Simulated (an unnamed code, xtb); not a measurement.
**Isomers of CHBClF in order of energy**

4 gas-phase structures of CHBClF, found in a search over its isomers (lower ones may exist). Each was relaxed with GFN2-xTB:

A. `FB=CCl`, a singlet
B. `FC=BCl`, a singlet
C. `B=C(F)Cl`, a singlet
D. `F[BH-]=[C+]Cl`, a singlet

Task: Make a reasoned guess at their ranking by r2SCAN-D4/def2-SVP single-point energy.

Result: Calculated order at r2SCAN-D4/def2-SVP: A (0.000), B (0.812), D (1.445), C (2.228) eV.

Energies above the lowest of each column, in eV; the last columns are at PBE0-D4/def2-TZVP geometries and were run for some of them only (a dash: not run or not comparable):

| structure | GFN2-xTB | HF/STO-3G | r2SCAN-D4/def2-SVP | PBE0-D4/def2-TZVP | CCSD(T)/def2-TZVPP |
| --- | --- | --- | --- | --- | --- |
| A | 0.000 | 0.000 | 0.000 | 0.000 | 0.000 |
| B | 0.369 | 1.074 | 0.812 | 0.828 | 0.844 |
| D | 1.041 | 2.064 | 1.445 | relaxes to A | – |
| C | 1.427 | 2.078 | 2.228 | – | – |

Every level run on A puts it lowest or level with the lowest. Frequencies (PBE0-D4/def2-TZVP) were run for A, B alone.

Over these structures GFN2-xTB departs from r2SCAN-D4/def2-SVP by 0.210 eV on average once a common shift is removed. The r2SCAN-D4/def2-SVP energy: about 3.3 s on a shared host (unnamed code).

Hardware used for the timed runs behind this: 2 threads of AMD EPYC (Zen 3). The machines were shared with other jobs. The unnamed code was a development build.
